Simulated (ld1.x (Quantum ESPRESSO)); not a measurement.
Mn: what ld1.x (Quantum ESPRESSO) 7.5 does with a changed input

Command:

```bash
ld1.x < Mn.in > Mn.out
```

Input:

```
&input
   title='Mn', zed=25., rel=1, dft='BP', iswitch=3,
   config='[Ar] 3d5 4s1.5 4p0.5',
   nld=3, rlderiv=2.85, eminld=-6.0, emaxld=5.0, deld=0.02
 /
 &inputp
   pseudotype=3, lpaw=.true., tm=.true., lloc=-1, rcloc=1.40,
   nlcc=.true., new_core_ps=.true., rcore=1.35,
   which_augfun='BESSEL', rmatch_augfun=1.20,
   file_pseudopw='Mn.UPF', file_wfcaegen='ae.wfc', file_wfcncgen='nc.wfc', file_beta='beta', file_chi='chi', file_wfcusgen='us.wfc'
 /
6
4S  1  0   1.50   0.00  2.00  2.60  0.0
4S  1  0   0.00   3.10  2.60  2.00  0.0
3P  2  1   6.00   0.00  1.30  1.60  0.0
4P  3  1   0.50   0.00  1.30  1.60  0.0
3D  3  2   5.00   0.00  1.55  2.15  0.0
3D  3  2   0.00   1.70  1.55  2.15  0.0
 &test
   configts(1)='3p6 3d5 4s1.5 4p0.5'
 /
```

Output:

```
Program LD1 v.7.5

 %%%%%%%%%%%%%%%%%%%%%%%%%%%%%%%%%%%%%%%%%%%%%%%%%%%%%%%%%%%%%%%%%%%%%%%%%%%%%%
     Error in routine read_psconfig (1):
     rcut or rcutus is wrong
 %%%%%%%%%%%%%%%%%%%%%%%%%%%%%%%%%%%%%%%%%%%%%%%%%%%%%%%%%%%%%%%%%%%%%%%%%%%%%%

     stopping ...
```

Task: This input was made by a single change from one that runs to its end. What was changed?

Result: The change: rcut and rcutus of 4S swapped. The program refuses the input: "read_psconfig: rcut or rcutus is wrong".
